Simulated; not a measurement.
Fm87+, configuration [Ne] 3s2 3p1 (the NIST ground configuration).

All-electron calculation, non-relativistic Kohn-Sham, PBE, spin-polarised, spherical densities, point nucleus; open shells are filled with parallel spins first (spin-orbit coupling, left out, can overturn this in heavy ions); relativity is left out, which matters for an element this heavy. Program: a radial shooting solver on a logarithmic mesh with Libxc functionals.

Energy parts (eV):
part                       energy
total                  -558617.69
kinetic                 558602.54
electron-nucleus      -1147482.35
Hartree                  35321.13
exchange-correlation     -5059.00

Orbitals (lengths in bohr, moments of r in powers of bohr; r(max) is where P^2 peaks; r(90%) holds 90 % of the orbital's charge):
1s up: occ. 1; eigenvalue (eV) -128142.7; r(max) 0.01004; r(90%) 0.0268; <r^2> 0.0003047; <r^4> 2.334e-07
1s down: occ. 1; eigenvalue (eV) -128137.5; r(max) 0.01004; r(90%) 0.0268; <r^2> 0.0003047; <r^4> 2.334e-07
2s up: occ. 1; eigenvalue (eV) -29303.02; r(max) 0.05382; r(90%) 0.0950; <r^2> 0.004525; <r^4> 0.00003380
2s down: occ. 1; eigenvalue (eV) -29298.52; r(max) 0.05382; r(90%) 0.0949; <r^2> 0.004524; <r^4> 0.00003376
2p up: occ. 3; eigenvalue (eV) -28794.97; r(max) 0.04157; r(90%) 0.0841; <r^2> 0.003306; <r^4> 0.00002068
2p down: occ. 3; eigenvalue (eV) -28789.10; r(max) 0.04158; r(90%) 0.0841; <r^2> 0.003305; <r^4> 0.00002066
3s up: occ. 1; eigenvalue (eV) -12454.94; r(max) 0.1384; r(90%) 0.208; <r^2> 0.02357; <r^4> 0.0007991
3s down: occ. 1; eigenvalue (eV) -12434.58; r(max) 0.1384; r(90%) 0.208; <r^2> 0.02359; <r^4> 0.0008009
3p up: occ. 1; eigenvalue (eV) -12264.47; r(max) 0.1287; r(90%) 0.199; <r^2> 0.02102; <r^4> 0.0006598
3p down: occ. 0; eigenvalue (eV) -12243.91; r(max) 0.1286; r(90%) 0.199; <r^2> 0.02103; <r^4> 0.0006610

The highest occupied level is 3p up at -12264.5 eV. Summed over all electrons, <r^2> = 0.09767 bohr^2, which gives a Langevin (diamagnetic) susceptibility term of -0.0774 x 10^-6 cm^3/mol.

Timing: the calculation behind this took 0.07 s of wall time on one thread (processor not recorded).
